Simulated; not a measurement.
A set of 12 reactions (ligand exchange), with CCSD(T)/CBS values in kJ/mol:

```tsv
reaction	ΔE
`[F][SnH]([F])[O][SiH3]` + `SC1CO1` → `[SiH3]SC1CO1` + `[OH][SnH]([F])[F]`	41.6
`CO[SiH2]O[SiH](O)F` + `[NH2][GeH3]` → `CO[SiH2][NH][GeH3]` + `O[SiH](O)F`	55.5
`[NH2][Ta](=[S])([Cl])[Cl]` + H–F → `[NH2][Ta]([F])(=[S])[Cl]` + HCl	0.6
`N[SiH2][SiH2]Cl` + CH₃OH → `CO[SiH2][SiH2]N` + HCl	14.2
`[OH][Al]([SH])[CH2]F` + CH₃OH → `C[O][Al]([OH])[SH]` + `CF`	-155.1
`O[SiH2][GeH2][F]` + `CO[SiH](O)O` → `CO[SiH](O)O[SiH2]O` + `[F][GeH3]`	-127.0
`C[O][Ga]([SH])[O][SiH3]` + `NC(O)(O)F` → `OC(O)(F)N[SiH3]` + `C[O][Ga]([OH])[SH]`	57.6
`OB(O)OB(O)O` + `C=CCO` → `C=CCOB(O)O` + `OB(O)O`	-7.8
`[OH][AlH][S]BF` + H–F → `FBF` + `[OH][AlH][SH]`	-64.9
`OB(O)OB(O)O` + `C[SiH2]O` → `C[SiH2]OB(O)O` + `OB(O)O`	-17.2
`CBOCC` + `OCO` → `CBOCO` + `CCO`	11.6
`O=C(O)O[SiH2][SiH3]` + `BN[SiH2]Cl` → `BN([SiH2][SiH3])[SiH2]Cl` + `O=C(O)O`	40.1
```

Gas-phase electronic energies from the program, PBE0-D4/def2-TZVP geometries. CCSD(T)/CBS is the MP2 limit (def2-TZVPP, def2-QZVPP) plus CCSD(T) − MP2 in def2-TZVPP, frozen cores. This one scheme is used for every species. Functionals use def2-TZVPP. B3LYP here is the variant with VWN-RPA as its local correlation; programs differ in this. Elements past krypton have def2 core potentials. For Ga, Ge, Sn, Ta outer-core shells are correlated without core-valence functions, which leaves a few kJ/mol of doubt a bond. Scalar relativity is left out up to krypton. One conformer a species, not always the lowest. Close contacts that the SMILES don't draw, and that count in the energies: F···Al 2.04 Å in `[OH][AlH][S]BF`.

Problem. Give the mean, mean absolute and largest difference (level minus CCSD(T)/CBS, kJ/mol) for: PBE-D4, PBE0-D4, B3LYP-D4, ωB97M-V, B2PLYP, B3LYP, SCS-MP2/def2-TZVPP, CCSD(T)/def2-TZVPP, HF/def2-QZVPP, MP2/def2-QZVPP, SCS-MP2/def2-QZVPP, HF/CBS(def2), MP2/CBS(def2), CCSD/CBS(def2). (An estimate is asked.)

Solution. Computed: 
```
             level  mean  mean absolute  largest
            PBE-D4   0.0            8.1     26.0
           PBE0-D4  -0.2            5.2     15.0
          B3LYP-D4  -2.2            3.5    -16.1
           ωB97M-V  -1.7            2.8    -14.0
            B2PLYP  -1.8            3.6    -16.9
             B3LYP  -1.7            5.9    -25.1
SCS-MP2/def2-TZVPP  -2.2            3.9    -10.4
CCSD(T)/def2-TZVPP  -1.8            2.3     -6.5
     HF/def2-QZVPP  -4.4           15.1    -46.8
    MP2/def2-QZVPP  -0.3            3.4     13.8
SCS-MP2/def2-QZVPP  -1.3            3.3    -10.1
      HF/CBS(def2)  -4.4           15.2    -46.8
     MP2/CBS(def2)   0.4            3.9     15.8
    CCSD/CBS(def2)  -0.6            2.1     -6.8
```

The largest T1 diagnostic in the set is 0.020, for `[NH2][Ta]([F])(=[S])[Cl]` (customary mark 0.02).

CCSD(T)/CBS is a level of theory with its own doubt, and the functionals carry their triple-zeta basis error, so these figures describe this set and don't rank the functionals.

Wall times of runs on species here (2 to 15 atoms): PBE-D4/def2-TZVPP single point (43 runs), 0.2 to 9 s each on 2 to 4 threads, plus one NVIDIA H100 GPU for 8 of the runs; B3LYP-D4/def2-TZVPP single point (43 runs), 0.25 to 15 s each on 2 to 4 threads, plus one NVIDIA H100 GPU for 8 of the runs; wB97M-V/def2-TZVPP single point (43 runs), 0.55 to 20 s each on 2 to 4 threads, plus one NVIDIA H100 GPU for 8 of the runs; CCSD(T)/def2-QZVPP single point (9 runs), 0.75 to 87 s each on 2 threads, plus one NVIDIA H100 GPU for 4 of the runs; PBE0-D4/def2-TZVP relaxation (43 runs), 0.65 s to 2.6 min each on 2 to 4 threads, plus one NVIDIA H100 GPU for 9 of the runs; PBE0-D4/def2-TZVP vibrational analysis (28 runs), 1.2 s to 5 min each on 2 to 4 threads. They ran on various AMD EPYC, Arm Neoverse and Intel Xeon processors (where recorded). Some hosts and some GPUs were shared with other jobs. The program was a development build.
